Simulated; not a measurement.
Consider the substitution at a C–Se bond: `[SeH]C1CO1` + CH₃OH → `COC1CO1` + H₂Se.

Calculated with an electronic-structure code (gas phase, PBE0-D4/def2-TZVP geometries, no zero-point term in ΔE). CCSD(T)/CBS adds triple-zeta CCSD(T) − MP2 to the extrapolated MP2 energy (def2 sets, frozen cores). This one scheme is used for every species. DFT in def2-TZVPP. For Se outer-core shells are correlated without core-valence functions, which leaves a few kJ/mol of doubt a bond. Scalar relativity is left out up to krypton. Each species was taken in one conformer, which may not be the lowest.

CCSD(T)/CBS gives -9.6 kJ/mol.

Another level gave -13.4 kJ/mol. Which?
A. SCS-MP2/def2-TZVPP
B. HF/def2-TZVPP
C. PBE0/def2-TZVPP
D. ωB97X-V/def2-TZVPP

C. PBE0 -13.4, HF/def2-TZVPP -24.6, ωB97X-V -17.9, SCS-MP2/def2-TZVPP -7.9 kJ/mol.

Largest T1 diagnostic among the species: 0.012.

In def2-TZVPP, CCSD(T) changes the Hartree–Fock value by +12.0 kJ/mol (the triples alone add +1.2 kJ/mol) and MP2 changes it by +19.0 kJ/mol.

CCSD(T)/CBS has its own doubt, a few kJ/mol and more with outer-core shells, so smaller differences from it don't rank the levels.

Wall times of runs on species here (3 to 11 atoms): PBE0-D4/def2-TZVPP single point (4 runs), 0.56 to 3.4 s each on 2 to 4 threads; PBE0-D4/def2-TZVP vibrational analysis (3 runs), 4.5 to 60 s each on 2 threads. They ran on various AMD EPYC and Arm Neoverse processors (where recorded). Some hosts were shared with other jobs. The program was a development build.
